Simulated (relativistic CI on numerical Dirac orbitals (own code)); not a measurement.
# Rg CII: computed level list

Computed by Dirac-Coulomb-Breit CI, orbitals from a KLI potential per configuration, a model potential for QED, unscaled Slater integrals (own radial code, finite nucleus).

Configurations in the expansion (outside the closed core 1s2): 2s2.2p6, 2s2.2p5.3s, 2s2.2p5.3p, 2s2.2p5.3d, 2s.2p6.3s, 2s2.2p5.4s, 2s.2p6.3p, 2s2.2p5.4p, 2s2.2p4.3s2, 2s2.2p5.4d, 2s2.2p5.4f, 2s.2p6.3d, 2s2.2p4.3s.3p, 2s2.2p5.5s, 2s2.2p4.3s.3d, 2s2.2p5.5p, 2s2.2p4.3p2, 2s2.2p5.5d, 2s2.2p5.5f, 2s2.2p5.5g, 2s2.2p4.3p.3d, 2s2.2p4.3d2, 2s.2p5.3s2, 2s.2p6.4s, 2s.2p6.4p, 2s.2p5.3s.3p, 2s.2p6.4d, 2s.2p6.4f, 2s.2p5.3s.3d, 2s.2p5.3p2, 2s.2p5.3p.3d, 2s.2p6.5s, 2s.2p6.5p, 2s.2p6.5d, 2s.2p6.5f, 2s.2p6.5g. Levels of other configurations are missing.

| No. | Configuration | Term | J | E (eV) | % | Next component (%) | jj configuration (%) |
| --- | --- | --- | --- | --- | --- | --- | --- |
| 1 | 2s2.2p6 | 1S | 0 | 0.0 | 100 |  | closed (100) |
| 2 | 2s2.2p5.3s | 3P° | 2 | 17973.8 | 100 |  | 2p3/2^3 3s (100) |
| 3 | 2s2.2p5.3s | 1P° | 1 | 17990.7 | 67 | 33 3P° | 2p3/2^3 3s (100) |
| 4 | 2s2.2p5.3p | 3D | 2 | 18254.3 | 50 | 33 1D | 2p3/2^3 3p1/2 (100) |
| 5 | 2s2.2p5.3p | 3P | 1 | 18256.8 | 50 | 30 3S | 2p3/2^3 3p1/2 (100) |
| 6 | 2s2.2p5.3p | 3D | 3 | 21216.5 | 100 |  | 2p3/2^3 3p3/2 (100) |
| 7 | 2s2.2p5.3p | 1P | 1 | 21219.1 | 56 | 37 3S | 2p3/2^3 3p3/2 (100) |
| 8 | 2s2.2p5.3p | 3P | 2 | 21242.2 | 67 | 33 1D | 2p3/2^3 3p3/2 (100) |
| 9 | 2s2.2p5.3p | 1S | 0 | 21347.8 | 66 | 34 3P | 2p3/2^3 3p3/2 (100) |
| 10 | 2s2.2p5.3d | 3P° | 0 | 21486.9 | 100 |  | 2p3/2^3 3d3/2 (100) |
| 11 | 2s2.2p5.3d | 3F° | 3 | 21491.7 | 53 | 40 1F° | 2p3/2^3 3d3/2 (100) |
| 12 | 2s2.2p5.3d | 3P° | 1 | 21499.8 | 57 | 38 3D° | 2p3/2^3 3d3/2 (100) |
| 13 | 2s2.2p5.3d | 3D° | 2 | 21512.4 | 54 | 19 1D° | 2p3/2^3 3d3/2 (100) |
| 14 | 2s2.2p5.3d | 3F° | 4 | 22040.2 | 100 |  | 2p3/2^3 3d5/2 (100) |
| 15 | 2s2.2p5.3d | 1D° | 2 | 22055.9 | 47 | 42 3P° | 2p3/2^3 3d5/2 (100) |
| 16 | 2s2.2p5.3d | 3D° | 3 | 22071.5 | 71 | 27 1F° | 2p3/2^3 3d5/2 (100) |
| 17 | 2s2.2p5.3d | 1P° | 1 | 22113.5 | 61 | 26 3P° | 2p3/2^3 3d5/2 (100) |
| 18 | 2s2.2p5.4s | 3P° | 2 | 27400.6 | 100 |  | 2p3/2^3 4s (100) |
| 19 | 2s2.2p5.4s | 1P° | 1 | 27406.0 | 67 | 33 3P° | 2p3/2^3 4s (100) |
| 20 | 2s2.2p5.4p | 3D | 2 | 27512.3 | 50 | 33 1D | 2p3/2^3 4p1/2 (100) |
| 21 | 2s2.2p5.4p | 3P | 1 | 27513.4 | 50 | 30 3S | 2p3/2^3 4p1/2 (100) |
| 22 | 2s2.2p5.3s | 3P° | 0 | 28440.4 | 100 |  | 2p1/2 2p3/2^4 3s (100) |
| 23 | 2s2.2p5.3s | 3P° | 1 | 28441.3 | 67 | 33 1P° | 2p1/2 2p3/2^4 3s (100) |
| 24 | 2s2.2p5.3p | 3D | 1 | 28696.6 | 73 | 22 1P | 2p1/2 2p3/2^4 3p1/2 (98) |
| 25 | 2s2.2p5.4p | 3D | 3 | 28720.8 | 100 |  | 2p3/2^3 4p3/2 (100) |
| 26 | 2s2.2p5.4p | 1P | 1 | 28721.8 | 55 | 36 3S | 2p3/2^3 4p3/2 (98) |
| 27 | 2s2.2p5.4p | 3P | 2 | 28730.6 | 67 | 33 1D | 2p3/2^3 4p3/2 (100) |
| 28 | 2s2.2p5.4p | 1S | 0 | 28733.4 | 49 | 24 3P | 2p3/2^3 4p3/2 (74) |
| 29 | 2s2.2p5.4d | 3P° | 0 | 28823.1 | 100 |  | 2p3/2^3 4d3/2 (100) |
| 30 | 2s2.2p5.4d | 3F° | 3 | 28824.7 | 53 | 40 1F° | 2p3/2^3 4d3/2 (100) |
| 31 | 2s2.2p5.4d | 3P° | 1 | 28827.6 | 57 | 38 3D° | 2p3/2^3 4d3/2 (100) |
| 32 | 2s2.2p5.4d | 3D° | 2 | 28832.3 | 54 | 20 1D° | 2p3/2^3 4d3/2 (100) |
| 33 | 2s2.2p5.3p | 3P | 0 | 28847.4 | 47 | 26 1S | 2p1/2 2p3/2^4 3p1/2 (73) |
| 34 | 2s2.2p5.4d | 3F° | 4 | 29062.0 | 100 |  | 2p3/2^3 4d5/2 (100) |
| 35 | 2s2.2p5.4d | 1D° | 2 | 29067.9 | 47 | 42 3P° | 2p3/2^3 4d5/2 (100) |
| 36 | 2s2.2p5.4d | 3D° | 3 | 29073.8 | 71 | 27 1F° | 2p3/2^3 4d5/2 (100) |
| 37 | 2s2.2p5.4d | 1P° | 1 | 29088.8 | 61 | 27 3P° | 2p3/2^3 4d5/2 (100) |
| 38 | 2s2.2p5.4f | 3G | 4 | 29111.4 | 53 | 43 1G | 2p3/2^3 4f5/2 (100) |
| 39 | 2s2.2p5.4f | 3D | 1 | 29113.0 | 100 |  | 2p3/2^3 4f5/2 (100) |
| 40 | 2s2.2p5.4f | 3F | 2 | 29116.5 | 50 | 41 3D | 2p3/2^3 4f5/2 (100) |
| 41 | 2s2.2p5.4f | 3F | 3 | 29118.1 | 50 | 23 1F | 2p3/2^3 4f5/2 (100) |
| 42 | 2s2.2p5.4f | 3G | 5 | 29218.2 | 100 |  | 2p3/2^3 4f7/2 (100) |
| 43 | 2s2.2p5.4f | 1D | 2 | 29222.3 | 58 | 36 3D | 2p3/2^3 4f7/2 (100) |
| 44 | 2s2.2p5.4f | 1F | 3 | 29223.3 | 43 | 41 3D | 2p3/2^3 4f7/2 (100) |
| 45 | 2s2.2p5.4f | 3F | 4 | 29224.7 | 72 | 23 1G | 2p3/2^3 4f7/2 (100) |
| 46 | 2s.2p6.3s | 3S | 1 | 29340.2 | 100 |  | 2s 3s (100) |
| 47 | 2s.2p6.3s | 1S | 0 | 29425.6 | 99 |  | 2s 3s (99) |
| 48 | 2s.2p6.3p | 3P° | 1 | 29619.4 | 67 | 33 1P° | 2s 3p1/2 (100) |
| 49 | 2s.2p6.3p | 3P° | 0 | 29627.2 | 100 |  | 2s 3p1/2 (100) |
| 50 | 2s2.2p5.5s | 3P° | 2 | 31509.7 | 100 |  | 2p3/2^3 5s (100) |
| 51 | 2s2.2p5.5s | 1P° | 1 | 31512.3 | 67 | 33 3P° | 2p3/2^3 5s (100) |
| 52 | 2s2.2p5.5p | 3D | 2 | 31564.4 | 50 | 33 1D | 2p3/2^3 5p1/2 (100) |
| 53 | 2s2.2p5.5p | 3P | 1 | 31565.0 | 50 | 30 3S | 2p3/2^3 5p1/2 (100) |
| 54 | 2s2.2p5.3p | 3D | 2 | 31691.9 | 50 | 33 1D | 2p1/2 2p3/2^4 3p3/2 (100) |
| 55 | 2s2.2p5.3p | 3P | 1 | 31695.2 | 50 | 29 3S | 2p1/2 2p3/2^4 3p3/2 (100) |
| 56 | 2s2.2p5.3d | 3F° | 2 | 31968.2 | 75 | 20 1D° | 2p1/2 2p3/2^4 3d3/2 (100) |
| 57 | 2s2.2p5.3d | 3D° | 1 | 31993.4 | 50 | 33 1P° | 2p1/2 2p3/2^4 3d3/2 (100) |
| 58 | 2s2.2p5.5p | 3D | 3 | 32167.4 | 100 |  | 2p3/2^3 5p3/2 (100) |
| 59 | 2s2.2p5.5p | 1P | 1 | 32168.1 | 56 | 37 3S | 2p3/2^3 5p3/2 (100) |
| 60 | 2s2.2p5.5p | 3P | 2 | 32172.1 | 67 | 33 1D | 2p3/2^3 5p3/2 (100) |
| 61 | 2s2.2p5.5p | 1S | 0 | 32188.3 | 67 | 33 3P | 2p3/2^3 5p3/2 (100) |
| 62 | 2s2.2p5.5d | 3P° | 0 | 32217.4 | 100 |  | 2p3/2^3 5d3/2 (100) |
| 63 | 2s2.2p5.5d | 3F° | 3 | 32218.0 | 53 | 40 1F° | 2p3/2^3 5d3/2 (100) |
| 64 | 2s2.2p5.5d | 3P° | 1 | 32219.4 | 56 | 39 3D° | 2p3/2^3 5d3/2 (100) |
| 65 | 2s2.2p5.5d | 3D° | 2 | 32221.6 | 54 | 20 1D° | 2p3/2^3 5d3/2 (100) |
| 66 | 2s2.2p5.5d | 3F° | 4 | 32340.2 | 100 |  | 2p3/2^3 5d5/2 (100) |
| 67 | 2s2.2p5.5d | 1D° | 2 | 32342.9 | 47 | 42 3P° | 2p3/2^3 5d5/2 (100) |
| 68 | 2s2.2p5.5d | 3D° | 3 | 32345.9 | 71 | 27 1F° | 2p3/2^3 5d5/2 (100) |
| 69 | 2s2.2p5.5d | 1P° | 1 | 32353.6 | 61 | 27 3P° | 2p3/2^3 5d5/2 (100) |
| 70 | 2s2.2p5.5f | 3D | 1 | 32365.0 | 100 |  | 2p3/2^3 5f5/2 (100) |

Energies count from the lowest computed level; ° marks odd parity. Filled j subshells are mostly left out of the jj labels.

The mean weight of the leading LS term, summed over parents, in these 70 levels is 70 %, and that of the leading jj configuration (from the same eigenvectors) 99 %, so jj coupling describes them better and the LS labels are nominal.

At this charge energies of transitions that change n are usually good to better than 1 %, and those within a shell (Δn = 0) to a few per cent.

LS names give the leading component of a level, which can be under half, so a name can repeat, a term be missing and a line seem to break the LS rules.

Cost: the run behind this took 3.1 s of wall time on one thread (processor not recorded).
